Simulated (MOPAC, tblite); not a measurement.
Dimer C6F6 ··· F- (SMILES Fc1c(F)c(F)c(F)c(F)c1F and [F-]) (charge -1) at R = 2.56 Å between the centres of mass, closest contact 2.09 Å (lowest of the rigid-body minima from ten starts at GFN2-xTB). Geometry in Å and degrees:

```
C
F 1 1.3313
C 1 1.3882 2 119.94
F 3 1.3313 1 120.00 2 0.00
C 3 1.3882 4 119.98 1 180.00
F 5 1.3313 3 119.96 4 0.00
C 5 1.3883 6 120.06 3 180.00
F 7 1.3313 5 120.05 6 0.00
C 7 1.3882 8 119.95 5 180.00
F 9 1.3313 7 119.99 8 0.00
C 9 1.3882 10 119.99 7 -180.00
F 11 1.3313 9 119.95 10 0.00
F 1 2.0902 2 87.57 3 90.07
```

Methods: GFN2-xTB (tblite); PM3, restricted, heats of formation (MOPAC); PM6, restricted, heats of formation (MOPAC).

Task: What interaction energy does each level give?

Result: 
```tsv
method	E_int / kJ/mol
GFN2-xTB	-172.02
PM3	-92.96
PM6	-60.49
```
